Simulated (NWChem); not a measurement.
```json
[
 {"": "A", "SMILES": "O[Si@@H](Cl)[SiH2]F", "formula": "Si2H4OClF", "geometry optimised at": "PBE0/def2-SVP"},
 {"": "B", "SMILES": "C#C[C@H](C)F", "formula": "C4H5F", "geometry optimised at": "B3LYP/6-31G* (spherical d)"},
 {"": "C", "SMILES": "CC=C=CF", "formula": "C4H5F", "geometry optimised at": "B3LYP/6-31G* (spherical d)"},
 {"": "D", "SMILES": "C=C/C=C/F", "formula": "C4H5F", "geometry optimised at": "B3LYP/6-31G* (spherical d)"}
]
```

Problem. Rank by dipole moment, lowest first, as NWChem gives it at PBE0/def2-TZVP. Flexible species stand in one conformer each, which need not be the lowest.

Solution. D (1.21 D), A (1.47 D), B (1.88 D), C (2.20 D)
